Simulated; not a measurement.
Cu(PH3)(vinyl) (C2H6CuP), relaxed as a singlet with RKS r2SCAN-D4/def2-SVP, starting from the GFN2-xTB geometry. Force threshold 0.02 eV/Å.

Start:

```xyz
10

Cu   -0.224   -0.313   -0.163
P    -0.166   -2.454    0.445
H     0.974   -3.218    0.283
H    -1.025   -3.391   -0.103
H    -0.386   -2.831    1.756
C    -0.250    1.589   -0.667
C     0.459    2.603   -0.174
H    -0.930    1.916   -1.469
H     1.182    2.474    0.622
H     0.366    3.625   -0.529
```

Question: Estimate the energy that the relaxation releases and the steps that it takes.

Answer: 3.2 kcal/mol, in 7 steps; 20 s on 4 threads of Arm Neoverse V1 on a shared host. No frequencies were taken in this run, so the end may be a saddle point.

Question: Does the start keep its bonding?

Answer: By distances, no bond broke or formed. The bond that changes most is Cu1–C6, from 1.97 to 1.89 Å (atoms count from 1).

Question: Predict the relaxed structure.

Answer: 
```
atom   x (Å)   y (Å)   z (Å)
 Cu1  -0.225  -0.280  -0.170
  P2  -0.152  -2.376   0.440
  H3   1.037  -3.136   0.259
  H4  -1.049  -3.314  -0.142
  H5  -0.382  -2.735   1.798
  C6  -0.288   1.536  -0.695
  C7   0.457   2.522  -0.155
  H8  -0.969   1.869  -1.500
  H9   1.179   2.343   0.654
 H10   0.393   3.570  -0.488
```
Bond lengths: 1 × Cu–P 2.18 Å; 1 × C–C 1.35 Å; 1 × C–Cu 1.89 Å; 3 × H–P 1.42 Å; 3 × C–H 1.10 to 1.11 Å.
